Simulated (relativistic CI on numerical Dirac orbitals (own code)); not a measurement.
Calculated at this level of theory: Dirac-Coulomb-Breit CI, KLI orbitals optimised for each configuration, model QED (radiative potential, 1s self-energy scaled to tabulated hydrogen-like ionisation energies up to Z = 110 and extrapolated), unscaled Slater integrals (own radial code, finite nucleus).

The strongest absorption lines from the ground level of an ion, among the configurations computed and to levels below about 948 eV (vacuum wavelength in Å, gf): 27.033 (0.1), 29.673 (1.1), 35.161 (2), 42.742 (10), 52.824 (0.85).

(1) Which ion is it?
A. Fl³⁸⁺
B. Fl³⁴⁺
C. Fl³⁶⁺
D. Hs³⁰⁺

## Answers

(1) C. Fl³⁶⁺ has 78 electrons and the ground level 5s²5p⁶5d¹⁰ ¹S0; the strongest line goes to 5s²5p⁶5d⁹5f ¹P°1. The pattern of lines fixes the number of electrons, and along that sequence the line energies rise steadily with the charge (about as its square where n changes within one kind of shell, about linearly where n is kept but much faster in heavy ions where fine structure, which grows about as Z⁴, sets the gap, and irregularly where shells cross), which fixes Z. Configurations outside the model, such as inner-shell arrays, can give stronger lines. At this charge energies of transitions that change n are usually good to better than 1 %, and those within a shell (Δn = 0) to a few per cent.

LS names give the leading component of a level, which can be under half, so a name can repeat, a term be missing and a line seem to break the LS rules.

Cost: the run behind this needed 1.3 s on one thread of Arm Neoverse N1. The host was shared with other jobs.
